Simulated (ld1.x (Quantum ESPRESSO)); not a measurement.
# Logarithmic derivatives: nitrogen, RRKJ

* Element: N (Z = 7)
* Generator: ld1.x (Quantum ESPRESSO) 7.5
* Type: norm-conserving RRKJ (Kleinman–Bylander form)
* Functional: PBE
* Relativity: non-relativistic
* Frozen core: [He]
* Valence charge: 5
* Reference configuration: 2s2 2p3
* Partial waves: 2s (bound): rc 1.10 bohr; 2p (bound): rc 2.10 bohr; 3d channel at 0.2 Ry: rc 2.30 bohr
* Local potential: the d channel
* Core correction: a·sin(br)/r model core, default radius (core density twice the valence density)
* rho0: 0.005

The phase is arctan(r·u′/u) with u = r·R(r), unwrapped; energies in Ry, scanned from -3 to 5 Ry. A pole is an energy at which the radial function vanishes at the test radius. The pseudo phase is shifted by a multiple of π to meet the all-electron one at the reference energy, and phase errors are pseudo minus all-electron; the curves can meet again beyond the range given. Levels narrower than the energy grid can be missing from the lists of poles.

| channel | radius (bohr) | reference energy (Ry) | poles, all-electron | poles, pseudo | unbroken range about the reference energy with phases within 0.05 rad | phase error 1 Ry above the reference energy (rad) |
| --- | --- | --- | --- | --- | --- | --- |
| s | 2.48 | -1.36 | -1.12, 4.86 | -1.12, 4.64 | below 1.2 | -0.001 |
| p | 2.48 | -0.52 | -0.20, 4.82 | -0.20 | below 1.2 | +0.010 |
| d | 2.48 | 0.20 | 3.50 | 3.57 | the whole range | +0.003 |

Note: ghost state, extra bound levels that the all-electron valence spectrum of the same l lacks: s at -7144.1 eV. A true bound ghost makes a file unfit for plane-wave use.

Phases in the p channel:

```csv
E (Ry),all-electron,pseudo
-3.00,1.328,1.329
-2.76,1.316,1.317
-2.52,1.302,1.302
-2.28,1.284,1.285
-2.04,1.263,1.264
-1.80,1.234,1.235
-1.56,1.194,1.195
-1.32,1.131,1.133
-1.08,1.011,1.014
-0.84,0.684,0.688
-0.60,-0.588,-0.587
-0.36,-1.404,-1.403
-0.12,-1.622,-1.619
0.12,-1.729,-1.724
0.36,-1.806,-1.798
0.60,-1.878,-1.865
0.84,-1.957,-1.936
1.08,-2.058,-2.024
1.32,-2.204,-2.142
1.56,-2.439,-2.320
1.80,-2.832,-2.605
2.04,-3.379,-3.046
2.28,-3.850,-3.551
2.52,-4.139,-3.932
2.76,-4.310,-4.167
3.00,-4.419,-4.313
3.24,-4.494,-4.410
3.48,-4.549,-4.479
3.72,-4.591,-4.530
3.96,-4.625,-4.569
4.20,-4.654,-4.601
4.44,-4.679,-4.628
4.68,-4.701,-4.651
4.92,-4.721,-4.671
```

Timing: the calculation behind this needed 0.93 s (wall time) on one thread (processor not recorded).
